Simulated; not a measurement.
Q: Spin polarisation of the 7s1 shell in Fr. Start: [Rn] 7s(up 0.5, down 0.5); electrons of 7s are moved from spin down to spin up, other shells keep equal spins. All-electron calculation, non-relativistic Kohn-Sham, TPSS, spin-polarised, spherical densities, point nucleus; meta-GGA in the generalised Kohn-Sham scheme. Program: a radial shooting solver on a logarithmic mesh with Libxc functionals. Estimate the energy gained and the exchange splitting at a moment of 0.75 Bohr magnetons.

A: At moment 0.75 the spin-polarisation energy is -0.067 eV and the 7s exchange splitting 0.267 eV, that is 0.356 eV per Bohr magneton; E = -I m^2/4 would give I = 0.480 eV.

Time and hardware: two timed runs behind this took 0.23 s of wall time each, on one thread (processor not recorded).
